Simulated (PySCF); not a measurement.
29Si chemical shifts

PySCF 2.14 calculation with PBE0/pcSseg-1 with gauge-including orbitals and GFN2-xTB geometry; gas phase, one averaged value for each set of equivalent atoms, no relativistic terms, a single conformation.

Shieldings were converted by a linear fit to measured shifts: 29Si (scatter 8.9 ppm rms, 25.8 ppm with the 6 outliers that the fit left out vs TMS, solution or neat liquid). Occasional misses reach two or three times the rms, and more in compound classes unlike the fitted ones.

Task: Give the 29Si shifts of `C=N[SiH2][Si](C)([SiH3])[SiH3]`, `CN[Si@@H]1C[SiH2][SiH2][SiH2]1`, `N#CCC1([Si@H](F)N[SiH3])CC1`, `C#CC(=O)O[Si@H](C)OC`.

Result: 
```json
{"compound": "[CH2:1]=[N:2][SiH2:3][Si:4]([CH3:5])([SiH3:6])[SiH3:7]", "environment": "Si3: silicon bonded to N, Si, 2 H", "δ (ppm)": "-43.0"}
{"compound": "[CH2:1]=[N:2][SiH2:3][Si:4]([CH3:5])([SiH3:6])[SiH3:7]", "environment": "Si4: silicon bonded to C, 3 Si", "δ (ppm)": "-84.0"}
{"compound": "[CH2:1]=[N:2][SiH2:3][Si:4]([CH3:5])([SiH3:6])[SiH3:7]", "environment": "Si6/7: silicon bonded to Si, 3 H (×2)", "δ (ppm)": "-97.6"}
{"compound": "[CH3:1][NH:2][Si@@H:3]1[CH2:4][SiH2:5][SiH2:6][SiH2:7]1", "environment": "Si3: silicon bonded to C, N, Si, H, in a 5-membered ring", "δ (ppm)": "-14.2"}
{"compound": "[CH3:1][NH:2][Si@@H:3]1[CH2:4][SiH2:5][SiH2:6][SiH2:7]1", "environment": "Si5: silicon bonded to C, Si, 2 H, in a 5-membered ring", "δ (ppm)": "-68.8"}
{"compound": "[CH3:1][NH:2][Si@@H:3]1[CH2:4][SiH2:5][SiH2:6][SiH2:7]1", "environment": "Si6: silicon bonded to 2 Si, 2 H, in a 5-membered ring", "δ (ppm)": "-107.9"}
{"compound": "[CH3:1][NH:2][Si@@H:3]1[CH2:4][SiH2:5][SiH2:6][SiH2:7]1", "environment": "Si7: silicon bonded to 2 Si, 2 H, in a 5-membered ring", "δ (ppm)": "-122.6"}
{"compound": "[N:1]#[C:2][CH2:3][C:4]1([Si@H:5]([F:6])[NH:7][SiH3:8])[CH2:9][CH2:10]1", "environment": "Si5: silicon bonded to C, F, N, H", "δ (ppm)": "-13.8"}
{"compound": "[N:1]#[C:2][CH2:3][C:4]1([Si@H:5]([F:6])[NH:7][SiH3:8])[CH2:9][CH2:10]1", "environment": "Si8: silicon bonded to N, 3 H", "δ (ppm)": "-54.5"}
{"compound": "C#CC(=O)O[Si@H](C)OC", "environment": "silicon bonded to C, 2 O, H", "δ (ppm)": "-20.4"}
```

Task: Order these by 29Si shift, lowest first.
A. CC[Si@H]1C(=O)C=C1CC#N
B. C=C(C)/C=C\[Si@H](C#N)C=O
C. CN(C)[Si](O)(O)OC=O
D. CSc1ccn([SiH3])c1
E. C=CS[Si@@H](S)N(C)C
F. CCCC[SiH2]C(Cl)Cl

Result: B (-76.5 ppm, silicon bonded to 3 C, H), C (-62.9 ppm, silicon bonded to N, 3 O), D (-48.8 ppm, silicon bonded to N, 3 H), F (-30.0 ppm, silicon bonded to 2 C, 2 H), E (-11.2 ppm, silicon bonded to N, 2 S, H), A (4.3 ppm, silicon bonded to 3 C, H, in a 4-membered ring).

Cost: 10 timed runs behind this (PBE0/pcSseg-1 NMR shielding; inputs of 17 to 21 atoms) took 40 s to 2.3 min of wall time each (median 64 s), on one thread of various Arm Neoverse and Intel Xeon processors. The hosts were shared, so the times are rough.
